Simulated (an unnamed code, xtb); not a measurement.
One start relaxed at several levels (xtb for GFN2-xTB, else the unnamed code in def2-TZVPD; correlated levels with the program's default frozen cores; the unnamed code runs restricted): [GaH2F2]−, start shape: square pyramidal with the centre at the apex.

```xyz
5

Ga     0.1320     0.4294     0.3845
H     -0.1536     1.0535    -1.0616
H     -1.4546     0.2362     0.2980
F     -0.0230    -1.3377     0.9848
F      1.4991    -0.3815    -0.6058
```
Charge -1, spin multiplicity 1.

MP2 started from a stationary point reached with PBE0/def2-TZVPD. The start has about Cs symmetry, which a relaxation tends to keep; saddle points are then followed down their imaginary modes, and whether a run stops on one can hang on numerical noise. Bonds are judged by distance (1.2 times the sum of covalent radii, 1.32 for bridging hydrogen, 1.5 where pieces are held stiffly; atoms across a flat four-ring of two O, N, S or halogen bridges, and doubly bridged s-block atoms, are not joined).

```
level            first stationary point  lowering from it (kcal/mol)          final structure  point group  F–Ga bonds (Å)  Ga–H bonds (Å)  lowest mode (cm⁻¹)  rough cost (core-s, shared machine)
--------  -----------------------------  ---------------------------  -----------------------  -----------  --------------  --------------  ------------------  -----------------------------------
GFN2-xTB  first-order saddle, 421i cm⁻¹                         26.0  same bonds, tetrahedral          C2v           1.795           1.555                 146                                    -
PBE       first-order saddle, 532i cm⁻¹                         38.0  same bonds, tetrahedral          C2v           1.858           1.611                 184                                  200
PBE0      first-order saddle, 559i cm⁻¹                         40.8  same bonds, tetrahedral          C2v           1.831           1.604                 196                                  200
MP2       first-order saddle, 583i cm⁻¹                         43.6  same bonds, tetrahedral          C2v               …               …                   …       500 (from a pre-relaxed start)
```

Q: Estimate the withheld MP2 entries.

A: 
- MP2, F–Ga bonds (Å): 1.834
- MP2, Ga–H bonds (Å): 1.595
- MP2, lowest mode (cm⁻¹): 201
